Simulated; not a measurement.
Reactions of CH6OSi (`C[SiH2]O`).

Isolated molecules relaxed with PBE0-D4/def2-TZVP; ΔE leaves out vibrations. CCSD(T)/CBS adds triple-zeta CCSD(T) − MP2 to the extrapolated MP2 energy (def2 sets, frozen cores). This one scheme is used for every species. DFT in def2-TZVPP. B3LYP here is the variant with VWN-RPA as its local correlation; programs differ in this. For Ge outer-core shells are correlated without core-valence functions, which leaves a few kJ/mol of doubt a bond. Scalar relativity is left out up to krypton. One conformer a species, not always the lowest.

```csv
reaction,B3LYP-D4 (kJ/mol),MP2/CBS(def2) (kJ/mol),ωB97M-V (kJ/mol)
`C[SiH2]O` + `CO[SiH2]S` → `CO[SiH2]S[SiH2]O` + CH₄,-96,-100,-93
`C[SiH2]O` + `[NH2][GeH2][OH]` → `O[SiH2][NH][GeH2][OH]` + CH₄,-94,-94,-91
`C[SiH2]O` + acetic acid → `C[SiH2]OC(C)=O` + H₂O,4,0,5
`C[SiH2]O` + `[AlH2][SiH3]` → `C[SiH2][SiH2][AlH2]` + H₂O,82,82,86
```

(1) Give the CCSD(T)/CBS values in the same order. (Best estimate.)

Largest T1 diagnostic: 0.015, for `CC(=O)O`.

Answers

(1) Computed: -93, -92, 0, 78 kJ/mol.

Wall-clock times of runs on species here: PBE0-D4/def2-TZVP vibrational analysis (7 runs), 0.8 s to 2.1 min each. They ran on 2 threads of AMD EPYC 7R13 or Arm Neoverse V1 (where recorded), plus one NVIDIA H100 GPU for one of the runs. Some shared hosts and GPUs; development build.
